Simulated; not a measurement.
Results of a calculation; reference values are marked as such.
Species: Tl V. Configuration: [Xe] 4f14 5d9. Code: a radial shooting solver on a logarithmic mesh with Libxc functionals. Model: Dirac Kohn-Sham, LDA (Slater exchange, Perdew-Wang correlation), spin-unpolarised, spherical densities, point nucleus; open shells fill j = l - 1/2 first.

Normalised radial functions P(r) = r R(r) (large component), r in bohr:

| r | 5s1/2 | 4f7/2 | 5d5/2 |
|---|---|---|---|
| 0.0009499 | 0.0884 | 0.0000 | 0.0000 |
| 0.001257 | 0.1075 | 0.0000 | 0.0000 |
| 0.001663 | 0.1294 | 0.0000 | 0.0000 |
| 0.0022 | 0.1537 | 0.0000 | 0.0001 |
| 0.002911 | 0.1792 | 0.0000 | 0.0001 |
| 0.003852 | 0.2033 | 0.0000 | 0.0003 |
| 0.005138 | 0.2224 | 0.0000 | 0.0007 |
| 0.006798 | 0.2289 | 0.0000 | 0.0015 |
| 0.008995 | 0.2145 | 0.0001 | 0.0031 |
| 0.0119 | 0.1688 | 0.0003 | 0.0066 |
| 0.01575 | 0.0829 | 0.0008 | 0.0136 |
| 0.02083 | -0.0439 | 0.0021 | 0.0271 |
| 0.02757 | -0.1939 | 0.0056 | 0.0518 |
| 0.03677 | -0.3222 | 0.0149 | 0.0953 |
| 0.04865 | -0.3434 | 0.0367 | 0.1595 |
| 0.06437 | -0.1902 | 0.0851 | 0.2411 |
| 0.08517 | 0.1278 | 0.1834 | 0.3148 |
| 0.1127 | 0.4407 | 0.3613 | 0.3271 |
| 0.1491 | 0.4568 | 0.6392 | 0.2117 |
| 0.1973 | 0.0219 | 0.9940 | -0.0510 |
| 0.2631 | -0.5801 | 1.3372 | -0.3654 |
| 0.3482 | -0.6696 | 1.4984 | -0.4904 |
| 0.4606 | -0.0004 | 1.3924 | -0.2675 |
| 0.6095 | 0.9046 | 1.0597 | 0.2372 |
| 0.8064 | 1.2895 | 0.6462 | 0.7437 |
| 1.067 | 0.9951 | 0.3053 | 0.9764 |
| 1.412 | 0.4764 | 0.1069 | 0.8721 |
| 1.883 | 0.1340 | 0.0248 | 0.5625 |
| 2.491 | 0.0217 | 0.0037 | 0.2618 |
| 3.297 | 0.0017 | 0.0003 | 0.0802 |
| 4.362 | 0.0001 | 0.0000 | 0.0142 |

5s1/2: eigenvalue -176.90 eV, 4 radial nodes at r = 0.0191, 0.0769, 0.199, 0.461 bohr, <r> = 0.874 bohr, 90 % of the charge inside 1.25 bohr. 4f7/2: eigenvalue -158.42 eV, 0 radial nodes, <r> = 0.471 bohr, 90 % of the charge inside 0.750 bohr. 5d5/2: eigenvalue -58.632 eV, 2 radial nodes at r = 0.188, 0.540 bohr, <r> = 1.32 bohr, 90 % of the charge inside 1.97 bohr.

The calculation behind this took 0.19 s of wall time on one thread (processor not recorded).
